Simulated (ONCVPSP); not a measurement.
At (Z = 85): ONCV pseudisation with PBEsol, scalar-relativistic reference atom.

| Item | Value |
| --- | --- |
| Element | astatine |
| Generator | ONCVPSP 4.0.1 |
| Type | optimised norm-conserving Vanderbilt (ONCV) |
| Functional | PBEsol |
| Relativity | scalar-relativistic |
| Frozen core | [Kr] 4d10 4f14 |
| Valence charge | 25 |
| Reference configuration | 5s2 5p6 5d10 6s1.75 6p5.25 |
| Partial waves | 5s+6s: rc 1.30 bohr, ncon 4, nbas 8, qcut 9 1/bohr, 2 projectors; 5p+6p: rc 1.20 bohr, ncon 4, nbas 9, qcut 11.1 1/bohr, 2 projectors; 5d: rc 1.80 bohr, ncon 4, nbas 8, qcut 9.8 1/bohr, 1 projector |
| Local potential | polynomial inside 1.05 bohr (lpopt 4, dvloc0 0 Ha) |
| Core correction | none |

Poles of the logarithmic derivatives, all-electron (AE) and pseudo (PS). s: poles at -6.3 (AE) and -6.3 (PS) Ha. p: poles at -2.4 (AE) and -2.4 (PS) Ha. d: poles at -1.1 (AE) and -1.1 (PS) Ha. Test radii: s 1.32, p 1.22, d 1.83 bohr.

* Cutoffs needed: 48 Ha and 55 Ha (the cutoffs (Ha) at which the residual kinetic energy of the hardest occupied pseudo-wave falls to 1 and 0.1 mHa per electron)
* Ghost test: no bound ghost flagged; GHOST(+) flagged for s at 364.7 eV
* Largest excitation error: -18 meV (all-electron minus pseudo) for 5s2 5p6 5d9 6s2 6p5, out of 4 test configurations

The ONCVPSP run behind this took 3.4 s of wall time on one thread (processor not recorded).
